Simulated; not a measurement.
Basis-set extrapolation for CH$_{9}$NSSi$_{2}$ (`N[SiH2]CS[SiH3]`) (PBE0-D4/def2-TZVP geometry, frozen core). Multiplicity 1, RHF reference.

```json
{"": "HF", "def2-TZVPP": "-1073.080998", "def2-QZVPP": "-1073.115379"}
{"": "MP2 correlation", "def2-TZVPP": "-0.820944", "def2-QZVPP": "-0.882548"}
{"": "CCSD(T) correlation", "def2-TZVPP": "-0.925466", "def2-QZVPP": "not run"}
```

Energies in hartree. Use E(X) = E(∞) + A·exp(−7.88·√X) for Hartree–Fock and E(X) = E(∞) + B·X^(−2.97) for correlation, with X = 3 and 4, and add CCSD(T) minus MP2 of the smaller set to the MP2 limit.

Question: What is the CCSD(T) energy at the basis-set limit?

Answer: HF limit: -1073.115379 + (-0.034381) × 0.13774 = -1073.12011. MP2 limit: -0.882548 + (-0.061604) × 0.74074 = -0.92818. Higher-order term: -0.925466 − (-0.820944) = -0.10452. Total: -1074.15281 hartree, 384.2 kJ/mol below CCSD(T)/def2-TZVPP.

Wall-clock times of runs on this molecule (14 atoms): PBE0-D4/def2-TZVPP single point, 1.6 s; PBE0-D4/def2-TZVP relaxation, 23 s. They ran on one NVIDIA H100 GPU, with 2 threads of AMD EPYC 7R13. The hosts and some GPUs were shared with other jobs. The program was a development build.
